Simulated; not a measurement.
Basis sets compared for TaCpOCl2 (C₅H₅Cl₂OTa). Total charge 0; singlet. Geometry PBE-D4/def2-SVP. The program on 4 threads of Arm Neoverse V1 on a shared host; times are rough, and most runs start from earlier orbitals.

```
atom   x (Å)   y (Å)   z (Å)
 Ta1   1.329  -0.180   0.293
  C2  -1.057   0.821   0.674
  C3  -1.137  -0.597   0.712
  C4  -0.732  -1.106  -0.565
  C5  -0.391   0.009  -1.391
  C6  -0.572   1.197  -0.614
  H7  -1.252   1.503   1.512
  H8  -1.437  -1.204   1.575
  H9  -0.683  -2.162  -0.859
 H10  -0.032  -0.043  -2.427
 H11  -0.368   2.220  -0.953
 O12   2.324  -1.105  -0.794
Cl13   1.593  -1.234   2.363
Cl14   2.416   1.881   0.474
```

In the def2 sets Ta takes a core potential; there is no spin–orbit coupling. LC-ωPBE has ω = 0.4 bohr⁻¹.

Binding counts from free atoms (Ta quartet, C triplet, H doublet, O triplet, Cl doublet) in the same basis, without a counterpoise term.

```
                          level  functions  energy (Eh)  HOMO (eV)  LUMO (eV)  binding per atom (eV)  wall time
                PBE-D4/def2-SVP        177   -1245.2771      -6.67      -3.13                   5.18      3.6 s
               PBE-D4/def2-TZVP        330   -1245.9021      -6.65      -3.15                   5.13        7 s
               PBE0-D4/def2-SVP        177   -1245.3138      -7.88      -2.40                   5.03      5.5 s
              PBE0-D4/def2-TZVP        330   -1245.9377      -7.79      -2.36                   4.99       14 s
LC-ωPBE/def2-TZVP (with forces)        330   -1246.1189     -10.33      -0.22                   4.94       12 s
```

(1) Estimate the rows for PBE-D4/def2-TZVPD, PBE0-D4/def2-TZVPD, LC-ωPBE/def2-TZVPD.

Answers

(1) 
| level | functions | energy (Eh) | HOMO (eV) | LUMO (eV) | binding per atom (eV) | wall time |
| --- | --- | --- | --- | --- | --- | --- |
| PBE-D4/def2-TZVPD | 405 | -1245.9047 | -6.68 | -3.21 | 5.13 | 12 s |
| PBE0-D4/def2-TZVPD | 405 | -1245.9399 | -7.80 | -2.40 | 4.99 | 20 s |
| LC-ωPBE/def2-TZVPD | 405 | -1246.1215 | -10.33 | -0.25 | 4.94 | 17 s |
